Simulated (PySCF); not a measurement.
BeFBr, SMILES [Br][Be][F]. Heavy atoms are numbered as in [Be:1]([F:2])[Br:3].

Geometry: PBE0-D3(BJ)/def2-TZVP.

Level of theory: PySCF with PBE0/def2-TZVPD.

Mulliken values depend strongly on the basis, most of all with diffuse functions as here. ESP charges are fitted to the potential on shells at 1.4 to 2.0 van der Waals radii. Atomic charges (e), one atom of each kind:

```tsv
atom	Mulliken	meta-Löwdin	IAO	ESP fit
Be1	0.14	…	1.58	0.62
F2	-0.05	…	-0.87	-0.37
Br3	-0.09	…	-0.71	-0.25
```

Question: What belongs in the gaps? (An estimate is asked for; the answer gives what the named calculation found.)

Answer: 
- Be1, meta-Löwdin: 1.44
- F2, meta-Löwdin: -0.80
- Br3, meta-Löwdin: -0.63
